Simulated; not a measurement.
## Molecular dynamics of H₁₂Si₅

Input:

```yaml
crystal:
  periodic: [false, false, false]
  atoms:
    - { symbol: Si, position_ang: [0.001166, 0.000909, 0.002216] }
    - { symbol: Si, position_ang: [0.020692, -0.166676, 2.384985] }
    - { symbol: H, position_ang: [-1.391522, -0.164635, 2.927277] }
    - { symbol: H, position_ang: [0.697116, -1.446847, 2.823253] }
    - { symbol: H, position_ang: [0.766817, 0.999327, 2.995019] }
    - { symbol: Si, position_ang: [2.243638, 0.139002, -0.809524] }
    - { symbol: H, position_ang: [3.052544, -1.049699, -0.339406] }
    - { symbol: H, position_ang: [2.2602, 0.157801, -2.322112] }
    - { symbol: H, position_ang: [2.914582, 1.399557, -0.31029] }
    - { symbol: Si, position_ang: [-1.202569, 1.9588, -0.649236] }
    - { symbol: H, position_ang: [-2.654175, 1.853405, -0.23669] }
    - { symbol: H, position_ang: [-0.610566, 3.188976, 0.002458] }
    - { symbol: H, position_ang: [-1.145883, 2.140686, -2.149914] }
    - { symbol: Si, position_ang: [-1.058945, -1.930222, -0.922592] }
    - { symbol: H, position_ang: [-2.405339, -2.161207, -0.272734] }
    - { symbol: H, position_ang: [-1.271531, -1.758404, -2.410467] }
    - { symbol: H, position_ang: [-0.206826, -3.160675, -0.702544] }
basis:
  gaussian: { orbitals: "6-31G" }
hamiltonian:
  xc: blyp
  dispersion: d4
md:
  timestep: 0.25
  n_steps: 150
  ensemble: nvt_langevin
  temperature: 1500.0
  initial_velocities: maxwell_boltzmann
  seed: 319249
  friction: 0.5
```

Command:

```bash
$ dft run input.yaml --threads 1 --pin off --max-ram 2048MiB --backend cpu --events-out ev --progress --plain --runs-dir out
```

It starts from a relaxed structure.

Output, in part (step lines, the closing report, with atoms numbered from 0):

```
md step     0: t =     0.00 fs  T =  1411.8 K  F+E_penalty+E_count = -39577.13654810 eV  E_kin = 3.102240 eV  (22 SCF iters)
[... lines left out ...]
Total energy: -39574.44170214 eV, -1454.3339080335 hartree
Atom 0 at     0.076079    -0.038761    -0.136892 Å, force    -1.834851     0.079608     0.502505 eV/Å
Atom 1 at    -0.041922    -0.234960     2.325460 Å, force    -0.332916     2.999325    -0.989431 eV/Å
Atom 2 at    -1.612352    -0.020161     2.851062 Å, force     1.698240    -0.477546    -0.202375 eV/Å
Atom 3 at     1.010012    -1.138402     2.789599 Å, force     0.073105    -1.027791     0.628735 eV/Å
Atom 4 at     0.858721     1.177757     2.450919 Å, force    -1.064997    -0.976482     0.413953 eV/Å
Atom 5 at     2.325131     0.254790    -0.689293 Å, force     0.933640    -1.734948    -2.057826 eV/Å
Atom 6 at     3.376710    -0.726297    -0.065287 Å, force    -0.574367     0.595882    -0.262358 eV/Å
Atom 7 at     2.641637     0.369437    -2.327742 Å, force    -0.654140    -1.339040     0.879960 eV/Å
Atom 8 at     2.810372     1.562646    -0.947891 Å, force     0.528906     2.284611     1.272104 eV/Å
Atom 9 at    -1.129743     2.062637    -0.619051 Å, force    -2.305331    -2.048546    -2.083492 eV/Å
Atom 10 at    -2.617505     1.983581    -0.147207 Å, force     0.744945     0.014938     0.250271 eV/Å
Atom 11 at    -0.390223     3.091137    -0.073024 Å, force     1.336067     2.186924     1.341238 eV/Å
Atom 12 at    -1.453798     2.532439    -2.116513 Å, force     0.594126    -0.595559     0.800004 eV/Å
Atom 13 at    -1.045384    -2.066699    -1.000619 Å, force     1.018690     0.951962    -1.198492 eV/Å
Atom 14 at    -1.949310    -2.993272    -0.217578 Å, force    -0.040159     0.309817     0.119205 eV/Å
Atom 15 at    -1.666629    -1.646339    -2.438570 Å, force     0.562670    -0.699723     1.113143 eV/Å
Atom 16 at     0.386266    -2.669001    -1.012273 Å, force    -0.683628    -0.523432    -0.527145 eV/Å
Dipole moment:    -0.143055    -0.228464     0.288294 e Å
```

The steps, from the saved trajectory:

```csv
time (fs),T (K),potential energy less start (eV)
0,1412,0.000
1.25,1860,0.185
2.5,1961,0.599
3.75,1936,0.946
5,1511,1.194
6.25,1531,1.372
7.5,1134,1.610
8.75,1542,1.767
10,1952,1.975
11.25,1830,2.130
12.5,1509,2.246
13.75,1519,1.992
15,1598,1.748
16.25,1767,1.613
17.5,1781,1.532
18.75,1274,1.627
20,1913,1.838
21.25,1893,1.944
22.5,1928,1.982
23.75,1712,2.049
25,1630,2.376
26.25,1296,2.568
27.5,1596,2.643
28.75,1520,2.658
30,1475,2.759
31.25,1163,2.827
32.5,1500,2.628
33.75,1314,2.341
35,1655,2.318
36.25,1472,2.564
37.5,1176,2.695
```

The run went to its last step. A run of 0.037 ps of so small a system gives no equilibrium averages. The friction is so strong that the motion is overdamped, so the time scale means little. Limits of this set-up: no polarisation functions.

The same pairs are bonded in the first frame and the last. Pairs count as bonded within 1.25 times the sum of covalent radii (0.12 Å more for H–H).

Last frame:

```xyz
17
Properties=species:S:1:pos:R:3
Si 0.076 -0.039 -0.137
Si -0.042 -0.235 2.325
H -1.612 -0.020 2.851
H 1.010 -1.138 2.790
H 0.859 1.178 2.451
Si 2.325 0.255 -0.689
H 3.377 -0.726 -0.065
H 2.642 0.369 -2.328
H 2.810 1.563 -0.948
Si -1.130 2.063 -0.619
H -2.618 1.984 -0.147
H -0.390 3.091 -0.073
H -1.454 2.532 -2.116
Si -1.045 -2.067 -1.001
H -1.949 -2.993 -0.218
H -1.667 -1.646 -2.439
H 0.386 -2.669 -1.012
```

Run time: 20 min on 1 thread of Arm Neoverse V1, with other jobs on the host, peak memory 0.16 GiB.
